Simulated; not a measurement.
All-electron atom: neutral carbon in [He] 2s2 2p2.

All-electron calculation, non-relativistic Kohn-Sham, SCAN, spin-polarised, spherical densities, point nucleus; open shells are filled with parallel spins first; meta-GGA in the generalised Kohn-Sham scheme. Program: a radial shooting solver on a logarithmic mesh with Libxc functionals.

Energy parts (eV):
total: -1029.185
kinetic: 1025.807
electron-nucleus: -2398.571
Hartree: 484.327
exchange-correlation: -140.747

Orbitals (lengths in bohr, moments of r in powers of bohr):
| orbital | occ. | eigenvalue (eV) | <r^2> |
|---|---|---|---|
| 1s up | 1 | -276.9980 | 0.09924 |
| 1s down | 1 | -275.9958 | 0.09815 |
| 2s up | 1 | -15.7621 | 2.894 |
| 2s down | 1 | -11.9247 | 3.212 |
| 2p up | 2 | -6.3890 | 3.839 |

The highest occupied level is 2p up at -6.389 eV. Virial ratio -V/T = 2.00329. The electron density at the nucleus is 127.9 e/bohr^3. For comparison, the ionisation energy in NIST's Atomic Spectra Database is 11.260 eV (measured). In exact Kohn-Sham theory the highest level is minus the ionisation energy, but local and semilocal functionals leave it too shallow, through self-interaction and a potential that decays too fast; potentials with the right tail come closer. Summed over all electrons, <r^2> = 13.98 bohr^2, which gives a Langevin (diamagnetic) susceptibility term of -11.1 x 10^-6 cm^3/mol. The density falls to 0.001 e/bohr^3 at r = 3.63 bohr.

Empty levels of this run are not shown, since the potential may be unsettled where no density lies.

Cost: the calculation behind this needed 0.28 s (wall time) on one thread (processor not recorded).
